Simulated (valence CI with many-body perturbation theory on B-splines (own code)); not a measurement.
E1 transitions of Rf91+

Level of theory: valence CI with perturbative core correlation (CI+MBPT): three valence electrons over a frozen Dirac-Fock core [Ne], radial functions for each j: 11 s, 11 p, 10 d, 8 f, 5 g, 2 h, with the one-electron correlation potential Σ1 (screened to all orders), the two-electron term Σ2, the three-electron term Σ3, Breit, model QED; selected single and double excitations, second order for the rest, scaled by the run's own slope (own B-spline code, finite nucleus).

No measured spectrum was set against this ion. As an estimate, large intervals hold to a few tenths of a per cent, small ones and those within an open d or f shell to about a per cent.

Lines 201 to 250 of 569 in falling wavelength, among levels below 8726.8 eV, chosen from the strongest by gf and those to the six lowest levels. Wavelengths and rates use the calculated energies. Electric multipoles are in the length gauge, E1 and E2 with the static RPA response of the core. Weak lines are less certain than strong ones. Lines between different terms over intervals too small for the method are left out, as are lines whose strength nearly cancels. The highest levels of a list are the least certain.

Levels are named by their leading jj configuration (3d3/2^4 stands for four electrons in 3d with j = 3/2), which in mixed levels can hold well under half, so a name can repeat and another be missing. Letters in brackets count levels of one name in rising energy.

```tsv
λ vac (Å)	Upper	Lower	A (s⁻¹)	S (a.u.) with core polarisation	S without
5.471	(3p1/2 3p3/2^2) J=3/2	(3s 3p1/2 3p3/2) J=1/2	2.43e+13	7.86e-03	7.94e-03
5.470	(3s 3p3/2^2) J=5/2	(3s^2 3p3/2) J=3/2	1.97e+13	9.53e-03	9.63e-03
5.466	(3p3/2^2 3d3/2) J=3/2 [a]	(3s 3p3/2 3d3/2) J=3/2 [b]	1.51e+13	4.85e-03	4.90e-03
5.465	(3p3/2 3d5/2^2) J=9/2	(3s 3d5/2^2) J=7/2	2.13e+13	1.72e-02	1.74e-02
5.463	(3p3/2 3d3/2 3d5/2) J=11/2	(3s 3d3/2 3d5/2) J=9/2	8.77e+13	8.46e-02	8.56e-02
5.462	(3p3/2 3d3/2 3d5/2) J=7/2 [b]	(3s 3d3/2 3d5/2) J=5/2 [b]	3.90e+13	2.51e-02	2.54e-02
5.461	(3p3/2 3d3/2 3d5/2) J=7/2 [b]	(3s 3d3/2 3d5/2) J=7/2 [b]	2.76e+13	1.77e-02	1.79e-02
5.461	(3p3/2 3d3/2^2) J=7/2	(3s 3d3/2^2) J=5/2	1.02e+14	6.53e-02	6.60e-02
5.460	(3p3/2 3d3/2^2) J=5/2	(3s 3d3/2^2) J=5/2	1.02e+13	4.94e-03	4.99e-03
5.459	(3p1/2 3p3/2 3d5/2) J=3/2 [a]	(3s 3p1/2 3d5/2) J=3/2	2.07e+13	6.65e-03	6.72e-03
5.458	(3s 3p1/2 3d3/2) J=3/2 [a]	(3s 3p1/2^2) J=1/2	8.18e+10	2.63e-05	2.64e-05
5.453	(3p1/2 3p3/2 3d3/2) J=5/2 [b]	(3s 3p1/2 3d3/2) J=3/2 [b]	2.71e+13	1.30e-02	1.32e-02
5.453	(3p3/2 3d5/2^2) J=5/2 [a]	(3s 3d5/2^2) J=5/2	2.21e+13	1.06e-02	1.07e-02
5.451	(3s 3p3/2 3d3/2) J=5/2 [a]	(3s 3p1/2 3p3/2) J=3/2 [b]	1.11e+13	5.35e-03	5.40e-03
5.451	(3p1/2 3p3/2 3d5/2) J=7/2 [a]	(3s 3p1/2 3d5/2) J=7/2	4.72e+12	3.02e-03	3.06e-03
5.450	(3p3/2^2 3d5/2) J=1/2	(3s 3p3/2 3d5/2) J=1/2	1.29e+13	2.06e-03	2.08e-03
5.446	(3p3/2 3d3/2 3d5/2) J=5/2 [c]	(3s 3d3/2 3d5/2) J=3/2 [b]	1.59e+13	7.61e-03	7.69e-03
5.446	(3p3/2 3d5/2^2) J=7/2 [a]	(3s 3d5/2^2) J=5/2	4.16e+13	2.65e-02	2.68e-02
5.444	(3p1/2 3p3/2 3d5/2) J=5/2 [a]	(3s 3p1/2 3d5/2) J=5/2 [b]	1.31e+13	6.28e-03	6.34e-03
5.443	(3s 3p3/2 3d5/2) J=3/2 [a]	(3s^2 3d5/2) J=5/2	6.65e+12	2.12e-03	2.14e-03
5.440	(3p3/2 3d5/2^2) J=11/2	(3s 3d5/2^2) J=9/2	5.48e+13	5.22e-02	5.28e-02
5.439	(3p3/2^2 3d3/2) J=5/2	(3s 3p3/2 3d3/2) J=3/2 [b]	6.39e+13	3.04e-02	3.08e-02
5.439	(3p1/2 3p3/2 3d5/2) J=9/2	(3s 3p1/2 3d5/2) J=7/2	1.54e+13	1.23e-02	1.24e-02
5.435	(3p1/2 3d3/2^2) J=5/2	(3p1/2^2 3d3/2) J=3/2	1.40e+13	6.66e-03	6.74e-03
5.434	(3p3/2 3d3/2 3d5/2) J=7/2 [b]	(3s 3d3/2 3d5/2) J=9/2	9.92e+12	6.28e-03	6.35e-03
5.434	(3p3/2^2 3d3/2) J=1/2	(3s 3p3/2 3d3/2) J=3/2 [b]	1.35e+13	2.14e-03	2.17e-03
5.433	(3p1/2 3p3/2 3d3/2) J=5/2 [a]	(3s 3p1/2 3d3/2) J=5/2	7.26e+12	3.45e-03	3.48e-03
5.433	(3d3/2^2 3d5/2) J=5/2 [a]	(3p1/2 3d3/2 3d5/2) J=3/2 [b]	5.54e+12	2.63e-03	2.66e-03
5.431	(3p3/2^2 3d3/2) J=3/2 [b]	(3s 3p3/2 3d3/2) J=1/2 [b]	6.51e+13	2.06e-02	2.08e-02
5.430	(3p3/2 3d5/2^2) J=3/2 [a]	(3s 3d5/2^2) J=1/2	2.99e+13	9.46e-03	9.56e-03
5.430	(3p3/2 3d3/2 3d5/2) J=3/2 [b]	(3s 3d3/2 3d5/2) J=3/2 [b]	1.67e+13	5.28e-03	5.34e-03
5.429	(3p3/2 3d5/2^2) J=1/2	(3s 3d5/2^2) J=3/2	5.78e+13	9.14e-03	9.24e-03
5.426	(3p3/2^2 3d5/2) J=5/2 [a]	(3s 3p3/2 3d5/2) J=3/2 [b]	4.74e+13	2.24e-02	2.27e-02
5.426	(3p3/2 3d3/2 3d5/2) J=3/2 [c]	(3s 3d3/2 3d5/2) J=1/2	3.34e+13	1.05e-02	1.06e-02
5.425	(3p3/2 3d3/2 3d5/2) J=7/2 [a]	(3s 3d3/2 3d5/2) J=5/2 [a]	2.99e+13	1.88e-02	1.91e-02
5.421	(3p3/2 3d3/2^2) J=3/2 [b]	(3s 3d3/2^2) J=1/2	7.58e+13	2.38e-02	2.41e-02
5.419	(3p3/2 3d3/2 3d5/2) J=7/2 [c]	(3s 3d3/2 3d5/2) J=5/2 [b]	2.07e+13	1.30e-02	1.31e-02
5.415	(3p3/2 3d3/2 3d5/2) J=5/2 [c]	(3s 3d3/2 3d5/2) J=5/2 [b]	1.59e+13	7.48e-03	7.56e-03
5.410	(3p1/2 3p3/2^2) J=3/2	(3s 3p1/2 3p3/2) J=3/2 [b]	5.44e+12	1.70e-03	1.72e-03
5.409	(3d3/2^2 3d5/2) J=3/2	(3p1/2 3d3/2 3d5/2) J=3/2 [b]	2.94e+13	9.18e-03	9.28e-03
5.409	(3p3/2 3d3/2^2) J=5/2	(3p1/2 3p3/2 3d3/2) J=3/2 [b]	6.36e+13	2.98e-02	3.02e-02
5.407	(3s 3p3/2 3d3/2) J=3/2 [b]	(3s^2 3d3/2) J=3/2	2.14e+13	6.69e-03	6.76e-03
5.405	(3p3/2 3d3/2^2) J=1/2	(3p1/2 3p3/2 3d3/2) J=3/2 [b]	3.35e+13	5.22e-03	5.28e-03
5.404	(3p3/2 3d3/2 3d5/2) J=5/2 [b]	(3s 3d3/2 3d5/2) J=7/2 [a]	5.84e+12	2.73e-03	2.76e-03
5.404	(3p3/2 3d3/2 3d5/2) J=5/2 [a]	(3s 3d3/2 3d5/2) J=3/2 [a]	2.47e+13	1.16e-02	1.17e-02
5.403	(3p3/2^2 3d5/2) J=3/2	(3s 3p3/2 3d5/2) J=5/2 [b]	3.72e+13	1.16e-02	1.17e-02
5.402	(3p3/2 3d3/2 3d5/2) J=5/2 [a]	(3p1/2 3p3/2 3d5/2) J=3/2 [b]	5.35e+12	2.50e-03	2.52e-03
5.401	(3p3/2 3d3/2 3d5/2) J=9/2 [b]	(3s 3d3/2 3d5/2) J=7/2 [b]	5.47e+13	4.25e-02	4.30e-02
5.401	(3p3/2 3d3/2 3d5/2) J=5/2 [b]	(3s 3d3/2 3d5/2) J=3/2 [a]	1.29e+13	6.01e-03	6.08e-03
5.400	(3s 3p3/2 3d3/2) J=5/2 [a]	(3s 3p1/2 3p3/2) J=5/2	1.46e+12	6.82e-04	6.88e-04
```

The run behind this needed 77 s (wall time) on one thread of Arm Neoverse V1. The host was shared, so the time is rough.
